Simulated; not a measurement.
Reaction (redistribution): `C[O][Sc]([Cl])[O][SiH3]` + `[NH2][Ga]([NH2])[F]` → `[F][Sc]([Cl])[O][SiH3]` + `C[O][Ga]([NH2])[NH2]`

Computed with an electronic-structure code on PBE0-D4/def2-TZVP structures; ΔE is electronic, products minus reactants. CCSD(T)/CBS is the MP2 limit (def2-TZVPP, def2-QZVPP) plus CCSD(T) − MP2 in def2-TZVPP, frozen cores. DFT in def2-TZVPP. For Ga, Sc outer-core shells are correlated without core-valence functions, which leaves a few kJ/mol of doubt a bond. Scalar relativity is left out up to krypton. One conformer a species, not always the lowest.

```json
{"species": "`C[O][Sc]([Cl])[O][SiH3]`", "r2SCAN0-D4 energy (Eh)": "-1702.68573"}
{"species": "`[NH2][Ga]([NH2])[F]`", "r2SCAN0-D4 energy (Eh)": "-2136.62980"}
{"species": "`[F][Sc]([Cl])[O][SiH3]`", "r2SCAN0-D4 energy (Eh)": "-1687.44381"}
{"species": "`C[O][Ga]([NH2])[NH2]`", "r2SCAN0-D4 energy (Eh)": "-2151.87114"}
```

Work out ΔE.

ΔE = (-1687.44381) + (-2151.87114) − (-1702.68573) − (-2136.62980) = 0.00058 Eh = +1.5 kJ/mol. CCSD(T)/CBS gives +3.9 kJ/mol.

Largest T1 diagnostic among the species: 0.015.

The D4 term adds −3.3 kJ/mol with B3LYP and −1.7 kJ/mol with PBE0; it sums over pairs of atoms, weighted by their polarisabilities, and B3LYP, whose exchange is more repulsive, gets the larger term. At CCSD(T), def2-SVP lies +11.2 kJ/mol from the extrapolated value and def2-TZVPP −1.4 kJ/mol.

B3LYP here is the variant with VWN-RPA as its local correlation; programs differ in this.

Wall-clock times of runs on species here (8 to 12 atoms): PBE0-D4/def2-TZVPP single point (4 runs), 2.3 to 13 s each on 2 to 4 threads, plus one NVIDIA H100 GPU for one of the runs; PBE0-D4/def2-TZVP vibrational analysis (4 runs), 54 s to 8.5 min each on 2 to 4 threads, plus one NVIDIA H100 GPU for 2 of the runs. They ran on various AMD EPYC and Intel Xeon processors. The hosts and some GPUs were shared, and the program was a development build.
